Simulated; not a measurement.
Species: neutral livermorium. Configuration: [Rn] 5f14 6d10 7s2 7p4 (a chosen configuration; the ground configuration is not known). All-electron calculation, scalar-relativistic Kohn-Sham, PBEsol, spin-unpolarised, spherical densities, point nucleus. Program: a radial shooting solver on a logarithmic mesh with Libxc functionals.

Local quantities along the radius. ELF = 1/(1 + alpha^2) is the electron localisation function; alpha = (tau - tau_W)/tau_unif compares the Pauli kinetic energy density with that of the uniform gas; 4 pi r^2 rho is in e/bohr. tau is taken from the large components.

r (bohr)    ELF    alpha  4 pi r^2 rho
0.001131  1.000  0.01877         100.6
0.001546  0.999  0.02716         126.3
0.002129  0.998  0.04236         153.3
0.002932  0.995  0.07211         176.4
0.004037  0.982   0.1369         189.2
0.00556   0.921   0.2925         186.2
0.007656  0.692   0.6679         169.2
0.01054   0.380    1.276         153.7
0.01452   0.366    1.317         164.7
0.01984   0.615   0.7916         208.1
0.02732   0.760   0.5618         245.8
0.03762   0.609   0.8017         226.0
0.05181   0.348    1.370         193.9
0.07135   0.572   0.8642         229.5
0.09825   0.666   0.7081         235.6
0.1353    0.353    1.355         173.6
0.1863    0.601   0.8154         190.9
0.2546    0.635   0.7586         155.4
0.3506    0.300    1.529         83.40
0.4828    0.639   0.7516         83.90
0.6648    0.506   0.9884         54.90
0.9156    0.474    1.054         30.56
1.261     0.561   0.8847         17.92
1.736     0.469    1.065         8.461
2.391     0.440    1.128         3.661
3.267     0.479    1.042         1.547
4.499     0.361    1.332        0.4637
6.195     0.084    3.294       0.07226
8.532     0.004    16.24      0.004639

On this mesh the ELF has minima near r = 0.012, 0.052, 0.14, 0.35, 0.78 bohr, which separate the shells, and maxima near 0.027 (0.76), 0.084 (0.68), 0.22 (0.70), 0.48 (0.64), 1.3 (0.56), 3.3 (0.48).

Time and hardware: the run behind this took 0.36 s of wall time on one thread (processor not recorded).
